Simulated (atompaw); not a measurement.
thulium: PAW (atompaw) pseudisation with LDA (PW92), scalar-relativistic reference atom.

| Property | Result |
| --- | --- |
| Element | Tm |
| Generator | atompaw 4.2.0.5 |
| Type | PAW |
| Functional | LDA (PW92) |
| Relativity | scalar-relativistic |
| Frozen core | [Kr] 4d10 |
| Valence charge | 23 |
| Reference configuration | 4f13 5s2 5p6 5d0 6s0 6p0 (charge +2) |
| Partial waves | 5s (bound): rc 1.35 bohr; 6s (bound, empty): rc 2.50 bohr; 5p (bound): rc 1.65 bohr; 6p (bound, empty): rc 0.65 bohr; 5d (bound, empty): rc 2.50 bohr; 5d channel at -0.35 Ry: rc 2.50 bohr; 4f (bound): rc 0.75 bohr; 4f channel at -0.55 Ry: rc 0.75 bohr |
| Local potential | bessel scheme, radius 1.70 bohr |
| Core correction | smooth core density matched at 2.10 bohr |
| Augmentation charge | besselshape compensation charge, radius 2.40 bohr; PAW radius 2.50 bohr; waves and projectors: modrrkj vanderbiltortho |

All-electron outer shells of the reference configuration (LDA (PW92), scalar-relativistic, ld1.x):

```
shell  level (eV)  outermost node (bohr)  outermost maximum (bohr)
   4p     -340.18                   0.26                      0.49
   4d     -185.99                   0.24                      0.50
   5s      -68.29                   0.59                      1.10
   5p      -41.72                   0.64                      1.26
   4f      -17.88                      –                      0.50
   6s      -15.07                   1.47                      2.87
   5d      -13.62                   0.72                      1.87
   6p      -10.22                   1.77                      3.59
```

(1) Does this generation succeed?

Results:

(1) No. atompaw 4.2.0.5 stopped with "atompaw: The overlap operator has at least one negative eigenvalue!": the overlap operator built from these waves and projectors is not positive definite.

Cost: the atompaw run behind this lasted 16 s of wall time on one thread (processor not recorded).
